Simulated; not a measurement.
trans-Ni(CN)2(CO)2 (NiC4N2O2), 9 atoms. Hardware: 4 threads of Intel Xeon 6975P-C on a shared host.

Correlated methods freeze 13 core orbitals; core or outer-core shells of Ni are correlated, in sets that lack core-valence functions.

How many basis functions does each of these runs have, and roughly what does it cost? BHLYP-D4/def2-TZVP, charge 0 singlet, energy, from earlier orbitals; PBE0-D4/def2-SVP, charge 0 singlet, energy, from earlier orbitals; PBE-D4/def2-TZVP, charge 0 singlet, energy and forces, from earlier orbitals; ωB97X-V/def2-TZVP, charge 0 singlet, energy, from earlier orbitals; MP2/def2-TZVP, charge 0 singlet, energy, from earlier orbitals; CCSD(T)/def2-SVP, charge 0 singlet, energy, from earlier orbitals; PBE-D4/def2-SVP, charge 0 singlet, energy, from earlier orbitals; PBE0-D4/def2-TZVP, charge 0 singlet, energy, from earlier orbitals; LC-ωPBE/def2-TZVP, charge 0 singlet, energy, from earlier orbitals; B3LYP-D4/def2-SVP, charge 0 singlet, relaxation, 5 steps; r2SCAN-D4/def2-TZVP, charge 0 singlet, energy, from earlier orbitals.

Other jobs shared the machine, so times can vary by a factor of up to 3. A dash marks memory too small to be measured apart from the calling script's.

| run | functions | fitting or Cholesky vectors | wall time | peak host memory (GiB) |
| --- | --- | --- | --- | --- |
| PBE-D4/def2-SVP, charge 0 singlet, energy, from earlier orbitals | 143 | 1654 | 0.85 s | – |
| PBE0-D4/def2-SVP, charge 0 singlet, energy, from earlier orbitals | 143 | 1456 | 1.3 s | – |
| PBE-D4/def2-TZVP, charge 0 singlet, energy and forces, from earlier orbitals | 293 | 1779 | 2.2 s | – |
| LC-ωPBE/def2-TZVP, charge 0 singlet, energy, from earlier orbitals | 293 | 1779 | 2.6 s | 0.68 |
| r2SCAN-D4/def2-TZVP, charge 0 singlet, energy, from earlier orbitals | 293 | 1779 | 3.2 s | – |
| PBE0-D4/def2-TZVP, charge 0 singlet, energy, from earlier orbitals | 293 | 1870 | 3.5 s | 1.1 |
| BHLYP-D4/def2-TZVP, charge 0 singlet, energy, from earlier orbitals | 293 | 2142 | 4.1 s | 1.2 |
| MP2/def2-TZVP, charge 0 singlet, energy, from earlier orbitals | 293 | 2038 | 6 s | 0.95 |
| ωB97X-V/def2-TZVP, charge 0 singlet, energy, from earlier orbitals | 293 | 1844 | 7 s | 1.3 |
| B3LYP-D4/def2-SVP, charge 0 singlet, relaxation, 5 steps | 143 | 1628 | 7.5 s | – |
| CCSD(T)/def2-SVP, charge 0 singlet, energy, from earlier orbitals | 143 | 1456 | 15 s | 1.4 |
